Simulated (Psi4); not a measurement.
H6Al2O2, singlet, at a GFN2-xTB geometry (such geometries of metal compounds can be far from the true shape), atoms displaced at random by about 0.1 Å a coordinate. Base run: Psi4 with PBE0/STO-3G.

Psi4 was given this input:
```
memory 2 GB

molecule mol {
0 1
  Al    1.445100    0.124981   -0.194676
  Al   -1.384287   -0.039989   -0.083141
  O    -0.185684    1.282690   -0.031036
  H    -0.231137    2.180005   -0.271351
  H     2.132709    0.359454    1.326823
  H     2.108860    0.256192   -1.192394
  O     0.147588   -1.245678    0.073327
  H     0.269537   -2.050891   -0.081436
  H    -2.014197   -0.246324    1.306939
  H    -2.166073   -0.283211   -1.415837
}

set basis sto-3g
set reference rks

optimize('pbe0')
print_variables()
```

Variants of this job, named by their change:

```json
[
 {"change": "base", "ΔE vs base (kJ/mol)": "0.00", "optimiser steps": "19", "core-seconds (rough)": "60", "outcome": "converged"},
 {"change": "intrafrag_step_limit = 0.05", "ΔE vs base (kJ/mol)": "0.00", "optimiser steps": "20", "core-seconds (rough)": "70", "outcome": "converged"},
 {"change": "hess_update = none", "ΔE vs base (kJ/mol)": "0.01", "optimiser steps": "47", "core-seconds (rough)": "200", "outcome": "converged"},
 {"change": "intrafrag_hess = simple", "ΔE vs base (kJ/mol)": "0.00", "optimiser steps": "32", "core-seconds (rough)": "100", "outcome": "converged"},
 {"change": "intrafrag_hess = fischer", "ΔE vs base (kJ/mol)": "0.00", "optimiser steps": "20", "core-seconds (rough)": "90", "outcome": "converged"},
 {"change": "g_convergence = gau_tight", "ΔE vs base (kJ/mol)": "0.00", "optimiser steps": "22", "core-seconds (rough)": "100", "outcome": "converged"},
 {"change": "step_type = sd", "ΔE vs base (kJ/mol)": "-", "optimiser steps": "-", "core-seconds (rough)": "-", "outcome": "not converged"}
]
```
